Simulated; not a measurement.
No4+, 98 electrons, occupied as [Rn] 5f12. Method: scalar-relativistic Kohn-Sham, SCAN, spin-polarised, spherical densities, finite nucleus; open shells are filled with parallel spins first (spin-orbit coupling, left out, can overturn this in heavy ions); meta-GGA in the generalised Kohn-Sham scheme; Fermi nuclear charge, rms radius 5.9 fm (estimated from 0.836 A^(1/3) + 0.57 fm); computed with a radial shooting solver on a logarithmic mesh with Libxc functionals.

Unscreened Slater integrals over Kohn-Sham orbitals (hartree). They are taken over the spin-up orbitals.

\begin{tabular}{lr}
integral & value \\ \hline
F0(5f,5f) & 0.93557 \\
F2(5f,5f) & 0.46815 \\
F4(5f,5f) & 0.30745 \\
F6(5f,5f) & 0.22647 \\
F0(5f,6p) & 0.70519 \\
F2(5f,6p) & 0.30023 \\
G2(5f,6p) & 0.17824 \\
G4(5f,6p) & 0.13465 \\
F0(5f,6s) & 0.82076 \\
G3(5f,6s) & 0.24181 \\
F0(6p,6p) & 0.61336 \\
F2(6p,6p) & 0.33881 \\
F0(6p,6s) & 0.67079 \\
G1(6p,6s) & 0.41138 \\
F0(6s,6s) & 0.75851 \\
\end{tabular}

Derived for the open shells (J is the average intra-shell exchange parameter used in DFT+U). 5f: F4/F2 = 0.657, F6/F2 = 0.484, J = (286 F2 + 195 F4 + 250 F6)/6435 = 0.03892 hartree.

Time and hardware: the calculation behind this needed 0.43 s (wall time) on one thread (processor not recorded).
